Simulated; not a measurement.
Born–Oppenheimer molecular dynamics of Cl2FGeH (5 atoms, charge 0, multiplicity 1). It starts from a relaxed structure.

Level of theory: RKS B3LYP/def2-SVP.

```json
{
  "ensemble": "NVT, Langevin thermostat",
  "time step": "0.5 fs",
  "steps asked": "150",
  "set temperature": "1000 K",
  "friction": "0.02 /fs",
  "seed": "896174"
}
```

Frames 1 fs apart, positions in Å, forces in eV/Å.

Velocities at 0.0 fs (Å/ps):

```
Ge -1.57 0.02 -2.82
F -11.10 -2.45 8.66
Cl 3.03 -4.19 -0.07
Cl 4.97 5.43 0.42
H 40.95 1.17 27.72
```

```xyz
5
Properties=species:S:1:pos:R:3:forces:R:3 time_fs=0.0 energy_less_start_eV=0.000 T=800
Ge -0.004 -0.007 -0.058 0.00 0.00 -0.01
F 0.016 0.027 1.674 0.00 0.00 0.01
Cl 2.041 0.020 -0.708 0.00 0.00 0.00
Cl -1.002 1.777 -0.708 0.00 0.00 0.00
H -0.733 -1.270 -0.515 0.00 0.00 0.00
5
Properties=species:S:1:pos:R:3:forces:R:3 time_fs=1.0 energy_less_start_eV=0.012 T=946
Ge -0.005 -0.007 -0.061 0.33 0.38 0.51
F 0.005 0.024 1.683 0.01 0.03 -0.31
Cl 2.044 0.015 -0.707 -0.03 0.03 0.02
Cl -0.997 1.782 -0.709 0.00 -0.05 -0.01
H -0.687 -1.274 -0.485 -0.31 -0.40 -0.20
5
Properties=species:S:1:pos:R:3:forces:R:3 time_fs=2.0 energy_less_start_eV=0.040 T=827
Ge -0.005 -0.006 -0.064 0.56 0.66 0.96
F -0.007 0.023 1.692 0.02 0.06 -0.62
Cl 2.047 0.011 -0.706 -0.05 0.06 0.03
Cl -0.991 1.787 -0.711 -0.01 -0.10 -0.01
H -0.641 -1.285 -0.459 -0.53 -0.68 -0.35
5
Properties=species:S:1:pos:R:3:forces:R:3 time_fs=3.0 energy_less_start_eV=0.067 T=844
Ge -0.006 -0.005 -0.067 0.67 0.72 1.27
F -0.019 0.022 1.701 0.03 0.08 -0.91
Cl 2.050 0.008 -0.705 -0.05 0.10 0.04
Cl -0.984 1.792 -0.714 -0.02 -0.15 -0.01
H -0.597 -1.304 -0.449 -0.63 -0.74 -0.39
5
Properties=species:S:1:pos:R:3:forces:R:3 time_fs=4.0 energy_less_start_eV=0.085 T=729
Ge -0.006 -0.004 -0.069 0.62 0.49 1.44
F -0.030 0.023 1.710 0.04 0.09 -1.15
Cl 2.051 0.005 -0.705 -0.03 0.13 0.05
Cl -0.978 1.797 -0.716 -0.02 -0.21 -0.01
H -0.559 -1.334 -0.446 -0.60 -0.51 -0.34
5
Properties=species:S:1:pos:R:3:forces:R:3 time_fs=5.0 energy_less_start_eV=0.103 T=629
Ge -0.006 -0.003 -0.070 0.50 0.09 1.53
F -0.039 0.026 1.718 0.04 0.09 -1.36
Cl 2.052 0.003 -0.707 -0.03 0.16 0.06
Cl -0.972 1.803 -0.720 -0.03 -0.26 0.00
H -0.530 -1.371 -0.446 -0.49 -0.08 -0.22
5
Properties=species:S:1:pos:R:3:forces:R:3 time_fs=6.0 energy_less_start_eV=0.134 T=686
Ge -0.007 -0.002 -0.072 0.36 -0.40 1.52
F -0.047 0.029 1.723 0.05 0.09 -1.53
Cl 2.052 0.003 -0.708 -0.02 0.18 0.08
Cl -0.966 1.809 -0.724 -0.03 -0.31 0.01
H -0.506 -1.414 -0.452 -0.35 0.45 -0.08
5
Properties=species:S:1:pos:R:3:forces:R:3 time_fs=7.0 energy_less_start_eV=0.180 T=597
Ge -0.007 -0.001 -0.072 0.21 -0.82 1.53
F -0.056 0.033 1.729 0.06 0.08 -1.68
Cl 2.052 0.003 -0.710 0.00 0.19 0.08
Cl -0.960 1.816 -0.728 -0.02 -0.37 0.02
H -0.491 -1.453 -0.455 -0.24 0.92 0.04
5
Properties=species:S:1:pos:R:3:forces:R:3 time_fs=8.0 energy_less_start_eV=0.238 T=594
Ge -0.007 0.000 -0.073 0.07 -1.14 1.53
F -0.064 0.037 1.734 0.07 0.07 -1.79
Cl 2.050 0.002 -0.711 0.02 0.20 0.09
Cl -0.954 1.823 -0.732 -0.01 -0.44 0.04
H -0.478 -1.491 -0.457 -0.16 1.30 0.14
5
Properties=species:S:1:pos:R:3:forces:R:3 time_fs=9.0 energy_less_start_eV=0.285 T=561
Ge -0.007 0.001 -0.074 0.00 -1.32 1.52
F -0.072 0.042 1.736 0.08 0.07 -1.85
Cl 2.050 0.002 -0.713 0.02 0.21 0.09
Cl -0.948 1.831 -0.736 0.00 -0.50 0.05
H -0.471 -1.516 -0.456 -0.11 1.54 0.19
5
Properties=species:S:1:pos:R:3:forces:R:3 time_fs=10.0 energy_less_start_eV=0.305 T=625
Ge -0.007 0.003 -0.076 -0.05 -1.31 1.57
F -0.081 0.047 1.736 0.11 0.06 -1.91
Cl 2.051 0.003 -0.713 0.01 0.20 0.10
Cl -0.941 1.840 -0.739 0.02 -0.55 0.06
H -0.473 -1.523 -0.449 -0.09 1.60 0.18
5
Properties=species:S:1:pos:R:3:forces:R:3 time_fs=11.0 energy_less_start_eV=0.303 T=750
Ge -0.008 0.004 -0.080 -0.05 -1.21 1.65
F -0.089 0.053 1.734 0.12 0.06 -1.93
Cl 2.052 0.003 -0.712 0.00 0.19 0.10
Cl -0.934 1.849 -0.741 0.03 -0.59 0.06
H -0.475 -1.517 -0.439 -0.10 1.54 0.13
```

Of the whole run (75 fs, mean temperature of the second half 1109 K): The mean temperature of the second half is 11 % above the set value. A run of 0.075 ps of so small a system gives no equilibrium averages.

Time of the run: 4.8 min on 1 thread of Intel(R) Xeon(R) Platinum 8488C (Sapphire Rapids), on a shared host, peak memory 0.2 GiB.
